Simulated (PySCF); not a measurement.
A species of formula C3H10FNSi2 has this rotational fingerprint, computed with PBE0/def2-SVPD in PySCF (dipole) on a GFN2-xTB geometry, gas phase:

| Property | Result |
| --- | --- |
| Rotational constants | A = 1921, B = 1338, C = 951.1 MHz |
| Dipole components | \|μa\| = 1.89 D, \|μb\| = 1.72 D, \|μc\| = 0.61 D |
| Inertial defect | -109.29 u·Å² |
| κ | -0.20 |

Task: Which structure is it? (One computed conformer of each.)
A. `[CH2:1]=[N:2][Si@@H:3]([SiH3:4])[CH2:5][CH2:6][F:7]` with C1–N2–Si3–Si4 107°, N2–Si3–C5–C6 -69°, Si3–C5–C6–F7 -64°
B. `[F:1][CH2:2][C@H:3]1[CH2:4][SiH2:5][NH:6][SiH2:7]1` with F1–C2–C3–C4 -179°, C2–C3–C4–Si5 162°, C3–C4–Si5–N6 -29°, C4–Si5–N6–Si7 9°, Si5–N6–Si7–C3 8°

Result: A. It is C=N[Si@@H]([SiH3])CCF, an asymmetric top, point group C1. The candidates at the same level (rigid rotor, commonest isotopes):

```
                 SMILES  A (MHz)  B (MHz)  C (MHz)  μa (D)  μb (D)  μc (D)  Δ (u·Å²)  point group           rotor
FC[C@H]1C[SiH2]N[SiH2]1     3354     1165    910.8    1.58    0.83    0.39    -29.59           C1  asymmetric top
  C=N[Si@@H]([SiH3])CCF     1921     1338    951.1    1.89    1.72    0.61   -109.29           C1  asymmetric top
```

`FC[C@H]1C[SiH2]N[SiH2]1` has A 75 % too high. No structure here is proved a minimum.

Timing: of two timed runs behind this (TDDFT PBE0/def2-SVPD; inputs of 17 atoms), the shorter needed 36 s of wall time and the longer 1.7 min, on one thread of AMD EPYC or Arm Neoverse V2. The hosts were shared with other jobs.
